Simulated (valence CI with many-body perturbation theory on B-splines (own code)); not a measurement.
The numbers below are computed, except where a source is named.
## Hyperfine factors and g values of Lr²²⁺

Level of theory: relativistic CI+MBPT: three valence electrons over a frozen Dirac-Fock core [Xe] 4f14 5d10, radial functions for each j: 8 s, 8 p, 9 d, 9 f, 6 g, 3 h, 2 i, with the one-electron correlation potential Σ1 (screened to all orders), the two-electron term Σ2, the three-electron term Σ3, Breit, model QED; selected single and double excitations, second order for the rest (own B-spline code, finite nucleus).

No measured spectrum was set against this ion. As an estimate, terms of the open shell hold to a few per cent of their energy, and close levels can change places; configurations with another count of f electrons can be misplaced by thousands of cm⁻¹. Core correlation moves these levels by up to 12000 cm⁻¹, and in measured spectra 5 to 20 % of such shifts remained as error; rates that hang on mixing are uncertain with them.

A/g_I is the dipole constant over the nuclear g factor μ/I (μ in nuclear magnetons, uniformly magnetised nucleus), B/Q the quadrupole constant per barn. Both hold the static response of the core; the bare values leave it out. Large factors of s and p1/2 electrons are usually good to 5 to 10 %; those of open d and f shells near neutrality can be off by tens of per cent, and small factors of p3/2, d and f electrons come from cancelling terms and can be off by a factor of two or in sign, in half-filled shells by more. B is blank for J = 1/2, where it vanishes, and for nearly pure S terms. Energies count from the lowest level.

Levels are named by their leading jj configuration (3d3/2^4 stands for four electrons in 3d with j = 3/2), which in mixed levels can hold well under half, so a name can repeat and another be missing. Letters in brackets count levels of one name in rising energy.

```csv
Level,E (eV),g,A/g_I (MHz),A/g_I bare,B/Q (MHz/b),B/Q bare
(5f5/2 6s^2) J=5/2,0.000,0.855,2600,2890,4970,3850
(5f7/2 6s^2) J=7/2,4.371,1.141,1740,2190,5840,4170
(5f5/2^2 6s) J=7/2,10.266,0.696,-97000,-91700,3920,2990
(5f5/2^2 6s) J=9/2,11.196,0.984,89600,85100,3950,3000
(5f5/2^2 6s) J=3/2,11.793,0.483,-177000,-168000,-1490,-1100
(5f5/2^2 6s) J=5/2,12.515,1.049,158000,150000,-2120,-1580
(5f5/2 5f7/2 6s) J=11/2 [a],14.605,1.126,74500,71100,5040,3570
(5f5/2 5f7/2 6s) J=9/2 [a],15.047,1.081,10700,10900,2670,1810
(5f5/2 5f7/2 6s) J=7/2 [a],15.186,1.182,63500,60900,-609,-605
(5f5/2 5f7/2 6s) J=9/2 [b],16.097,1.049,25600,24700,2750,2000
(5f5/2^2 6s) J=1/2,16.286,2.412,808000,767000,,
(5f5/2 5f7/2 6s) J=5/2 [a],16.312,1.022,-65000,-60800,-1060,-896
(5f5/2 5f7/2 6s) J=7/2 [b],16.546,0.977,-38000,-35500,136,83.1
(5f5/2 5f7/2 6s) J=13/2,16.993,1.191,71100,68100,7340,5130
(5f5/2 5f7/2 6s) J=3/2 [a],18.040,1.374,19200,19300,1930,1310
(5f5/2 5f7/2 6s) J=5/2 [b],18.062,1.270,146000,139000,-2620,-2000
(5f5/2 5f7/2 6s) J=11/2 [b],18.359,0.996,-61000,-56900,8660,6230
(5f5/2 5f7/2 6s) J=3/2 [b],19.134,1.236,90200,85900,-1610,-1160
(5f7/2^2 6s) J=9/2,19.951,1.202,101000,96500,-101,-25.0
(5f5/2 5f7/2 6s) J=1/2,20.370,0.977,-200000,-190000,,
(5f7/2^2 6s) J=13/2,20.498,1.113,71500,68000,9700,7070
(5f7/2^2 6s) J=7/2,21.198,1.073,-92800,-86900,-911,-689
(5f7/2^2 6s) J=11/2,21.316,1.018,-65300,-61300,7820,5620
(5f7/2^2 6s) J=5/2,22.454,1.338,181000,172000,-3620,-2530
(5f5/2^3) J=9/2,23.492,0.792,3960,3350,757,620
(5f7/2^2 6s) J=3/2,23.660,1.165,-169000,-158000,-2940,-2120
(6s^2 6p1/2) J=1/2,24.236,0.664,335000,318000,,
(5f5/2^3) J=3/2,26.023,0.764,3880,3110,-411,-352
(5f5/2^2 5f7/2) J=11/2 [a],27.037,0.976,2320,2560,1580,1080
(5f5/2^3) J=5/2,27.663,0.779,4110,3340,791,602
(5f7/2^2 6s) J=1/2,27.873,1.944,902000,853000,,
(5f5/2^2 5f7/2) J=9/2 [a],28.599,1.007,2100,2640,-1520,-1160
(5f5/2^2 5f7/2) J=13/2,29.124,1.045,1730,2420,3790,2580
(5f5/2^2 5f7/2) J=3/2 [a],29.378,1.363,-1150,1070,-1210,-995
(5f5/2^2 5f7/2) J=5/2 [a],29.396,0.962,2420,2470,-3060,-2260
(5f5/2^2 5f7/2) J=7/2 [a],29.625,1.010,2080,2590,-3300,-2440
(5f5/2^2 5f7/2) J=15/2,30.526,1.076,1440,2370,6580,4470
(5f5/2^2 5f7/2) J=7/2 [b],30.591,1.065,1520,2070,1860,1250
(5f5/2^2 5f7/2) J=1/2,31.576,0.289,8700,7030,,
(5f5/2^2 5f7/2) J=3/2 [b],31.588,1.066,1580,2480,789,680
```

Cost: the run behind this took 3 min (wall time) on one thread of Arm Neoverse V1. The host was shared, so the time is rough.
